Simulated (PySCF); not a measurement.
Input for PySCF:
```python
from pyscf import gto, scf, mp

mol = gto.Mole()
mol.atom = '''
    C    -0.45183681    0.10092825    0.01790786
    N     0.72065463   -0.16097496   -0.02856204
    H    -1.37137547   -0.66351356    0.09251009
    H    -0.96218607    1.18476876   -0.00002295
'''
mol.basis = 'pcseg-1'
mol.charge = -1
mol.verbose = 4
mol.build()

mf = scf.RHF(mol)
mf.kernel()

pt = mp.MP2(mf, frozen=2)
pt.kernel()
print('E(MP2) = %.10f' % pt.e_tot)
```

### Question
What does this run give for the SCF-reference HOMO-LUMO gap, SCF-reference Mulliken (on the basis functions themselves) charges in atom order?

### Answer

```json
{
 "SCF-reference HOMO-LUMO gap": "11.20 eV",
 "SCF-reference Mulliken (on the basis functions themselves) charges in atom order": "C1 -0.12, N2 -0.63, H3 -0.13, H4 -0.13"
}
```

The LUMO of this anion lies above zero, so it is unbound. pcseg-1 has no diffuse functions, so the gap reflects the basis set and would shrink with diffuse functions added.
